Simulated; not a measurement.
Spin states of [Al(Me)(OH)]+ ([CH3][Al+][OH]). Each multiplicity (1, 3) was relaxed separately from this start (or a copy with other small noise):

```xyz
7

Al     0.1028    -0.5445     0.3572
C     -0.1873     1.0536    -0.7486
H     -0.8772     1.6772    -0.2499
H     -0.5182     0.7518    -1.7519
H      0.7666     1.5617    -0.7842
O      0.2312    -1.8954     1.2755
H      0.4821    -2.6045     1.9021
```

Charge 1. Energies are electronic, without zero-point terms. Only these multiplicities were tried. The multiplicity alone is fixed; the spatial state is the one that the search reached.

Q: Give the order of the spin states from PBE0/def2-TZVP (unrestricted).

A: Singlet < triplet. The singlet lies lowest; the triplet follows 72.1 kcal/mol above it.

```csv
state,ΔE (kcal/mol),<S²>,point group,bonding,Hessian
singlet,0.0,0.00,C3v,"same bonds, linear",minimum
triplet,72.1,2.01,Cs,"same bonds, bent, 98°",minimum
```

- singlet: distances Al1–C2 1.903 Å, Al1–O6 1.598 Å; angles at Al1 180°.
- triplet: distances Al1–C2 2.287 Å, Al1–O6 1.658 Å; angles at Al1 98°.
